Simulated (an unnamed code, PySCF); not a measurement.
The unnamed-code input:
Unnamed-code input:
```yaml
crystal:
  periodic: [false, false, false]
  atoms:
    - {symbol: I, position_ang: [-1.99594826, -1.35889980, 0.00189587]}
    - {symbol: Si, position_ang: [0.00000000, 0.00000000, -0.00000000]}
    - {symbol: I, position_ang: [2.17379142, -1.04770570, -0.08582139]}
    - {symbol: I, position_ang: [-0.17784317, 2.40660550, 0.08392551]}
basis:
  gaussian:
    orbitals: def2-SVP
hamiltonian:
  xc: cam_b3lyp
total_charge: 1
accuracy: high
```

Question: Write the same job for PySCF.

Answer: Several could match; the one computed here: 
```python
from pyscf import gto, scf, dft

mol = gto.Mole()
mol.atom = '''
    I    -1.99594826   -1.35889980    0.00189587
    Si    0.00000000    0.00000000   -0.00000000
    I     2.17379142   -1.04770570   -0.08582139
    I    -0.17784317    2.40660550    0.08392551
'''
mol.basis = 'def2-svp'
mol.ecp = {'I': 'def2-svp'}
mol.charge = 1
mol.verbose = 4
mol.build()

mf = dft.RKS(mol)
mf.xc = 'camb3lyp'
mf.grids.atom_grid = (99, 590)
mf.grids.prune = None
mf.kernel()
```

Both were run: the unnamed code gave -1182.308140 Eh and PySCF -1182.308138 Eh, 0.002 mEh apart.
